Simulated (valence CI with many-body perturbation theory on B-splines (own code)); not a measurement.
# Lv CII: what the settings do

Calculated by valence CI with perturbative core correlation (CI+MBPT): five valence electrons over a frozen Dirac-Fock core [Ne], radial functions for each j: 6 s, 6 p, 5 d, 3 f, 1 g, with the one-electron correlation potential Σ1, the two-electron term Σ2, the three-electron term Σ3, Breit, model QED; selected CI, second order for the rest, scaled by the run's own slope (own B-spline code, finite nucleus).

The last digits are not significant, and no measured levels were compared; by estimate large intervals hold to a few tenths of a per cent, small ones and those within an open d or f shell to about a per cent. Among the levels kept, up to 590 cm⁻¹ of a level comes from second order outside the variational space, and about a tenth of that is noise between levels of different J, which matters for small intervals. The start configuration was taken from a lighter ion of the sequence.

The reference run has the lowest level (3s^2 3p1/2^2 3p3/2) J=3/2 and an ionisation energy of 17485.8 eV. Its largest variational space holds 10000 state functions.

Levels are named by their leading jj configuration (3d3/2^4 stands for four electrons in 3d with j = 3/2), which in mixed levels can hold well under half, so a name can repeat and another be missing. Letters in brackets count levels of one name in rising energy.

Changed runs:
A. screening of Σ1 on → off
B. size limit of the variational space 10000 → 1500; second order for the rest on → off
C. QED terms on → off
D. cutoff of virtual states (hartree) 26912 → 1872.67 (bad on purpose)

Excitation energies of the reference run in × 10³ cm⁻¹, and shifts in cm⁻¹:

```tsv
Level	Reference	A	B	C	D
(3s^2 3p1/2^2 3d3/2) J=3/2	3349.9	+8.6	-19	+61826	-2137
(3s^2 3p1/2^2 3d5/2) J=5/2	8694.6	+38	+574	+51793	-2933
(3s^2 3p1/2 3p3/2^2) J=3/2	29388	+62	+2145	+6943	-4251
(3s^2 3p1/2 3p3/2^2) J=5/2	29516	+62	+2333	+7085	-4279
(3s^2 3p1/2 3p3/2^2) J=1/2	29757	+62	+439	+7310	-4168
(3s 3p1/2^2 3p3/2^2) J=5/2	32151	+32	+1978	+164085	-2974
(3s 3p1/2^2 3p3/2^2) J=3/2	32489	+49	+1594	+116932	-4326
(3s 3p1/2^2 3p3/2^2) J=1/2	32582	+40	-574	+137150	-3514
(3s^2 3p1/2 3p3/2 3d3/2) J=5/2 [a]	32639	+70	+2061	+71130	-6145
(3s^2 3p1/2 3p3/2 3d3/2) J=1/2 [a]	32720	+68	-830	+83057	-5942
(3s^2 3p1/2 3p3/2 3d3/2) J=3/2 [a]	32724	+64	+1709	+88705	-5641
(3s^2 3p1/2 3p3/2 3d3/2) J=7/2	32787	+71	+106	+68725	-6230
Ionisation energy (eV)	17485.8	+0.0053	-0.6	+7.2	-0.46
```

Cost: 5 timed runs behind this needed 5 to 11 s of wall time each (median 10 s), on one thread of AMD EPYC 9R45 (Zen 5). The hosts were shared, so the times are rough.
